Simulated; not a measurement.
All-electron atom: Hs2+ in [Rn] 5f14 6d5 7s1.

Method: non-relativistic Kohn-Sham, PBE, spin-polarised, spherical densities, point nucleus; open shells are filled with parallel spins first (spin-orbit coupling, left out, can overturn this in heavy ions); relativity is left out, which matters for an element this heavy; computed with a radial shooting solver on a logarithmic mesh with Libxc functionals.

Energy parts (eV):
part                       energy
total                 -1022014.31
kinetic                1021842.05
electron-nucleus      -2421877.57
Hartree                 393424.92
exchange-correlation    -15403.72

Orbitals (lengths in bohr, moments of r in powers of bohr; <r^-3> diverges for s and p1/2):
| orbital | occ. | eigenvalue (eV) | <r^-3> | <r> |
|---|---|---|---|---|
| 1s up | 1 | -140169.6 | - | 0.01399 |
| 1s down | 1 | -140169.6 | - | 0.01399 |
| 2s up | 1 | -25132.63 | - | 0.05819 |
| 2s down | 1 | -25132.43 | - | 0.05819 |
| 2p up | 3 | -24446.49 | 46410 | 0.04898 |
| 2p down | 3 | -24446.33 | 46410 | 0.04898 |
| 3s up | 1 | -6694.646 | - | 0.1431 |
| 3s down | 1 | -6694.570 | - | 0.1431 |
| 3p up | 3 | -6346.767 | 10870 | 0.1352 |
| 3p down | 3 | -6346.696 | 10870 | 0.1352 |
| 3d up | 5 | -5696.467 | 2013 | 0.1164 |
| 3d down | 5 | -5696.348 | 2013 | 0.1164 |
| 4s up | 1 | -1855.651 | - | 0.2970 |
| 4s down | 1 | -1855.536 | - | 0.2970 |
| 4p up | 3 | -1685.924 | 3035 | 0.2941 |
| 4p down | 3 | -1685.798 | 3035 | 0.2941 |
| 4d up | 5 | -1367.080 | 527.3 | 0.2857 |
| 4d down | 5 | -1366.925 | 527.3 | 0.2857 |
| 4f up | 7 | -918.4176 | 147.6 | 0.2646 |
| 4f down | 7 | -918.2717 | 147.6 | 0.2646 |
| 5s up | 1 | -447.5143 | - | 0.5867 |
| 5s down | 1 | -447.2383 | - | 0.5868 |
| 5p up | 3 | -374.8084 | 827.0 | 0.6026 |
| 5p down | 3 | -374.5350 | 826.6 | 0.6025 |
| 5d up | 5 | -243.4873 | 126.7 | 0.6420 |
| 5d down | 5 | -243.1884 | 126.7 | 0.6417 |
| 6s up | 1 | -83.1042 | - | 1.270 |
| 6s down | 1 | -80.5253 | - | 1.259 |
| 5f up | 7 | -79.0695 | 24.97 | 0.7639 |
| 5f down | 7 | -78.5007 | 25.17 | 0.7594 |
| 6p up | 3 | -60.7027 | 142.7 | 1.390 |
| 6p down | 3 | -57.7361 | 148.0 | 1.377 |
| 6d up | 5 | -26.8124 | 13.48 | 1.815 |
| 6d down | 0 | -23.2869 | 13.80 | 1.818 |
| 7s up | 1 | -18.9450 | - | 3.018 |

The highest occupied level is 7s up at -18.945 eV. The configuration is held as typed, so some empty levels lie below it. The spin density at the nucleus is 22.19 e/bohr^3 (1s 0.00, 2s -0.15, 3s -0.21, 4s 0.00, 5s 0.54, 6s -5.63, 7s 27.63). Summed over all electrons, <r^2> = 65.88 bohr^2, which gives a Langevin (diamagnetic) susceptibility term of -52.2 x 10^-6 cm^3/mol. Spin moment in Bohr magnetons: 6. Virial ratio -V/T = 2.00017.

Time and hardware: the run behind this took 0.55 s (wall time) on one thread (processor not recorded).
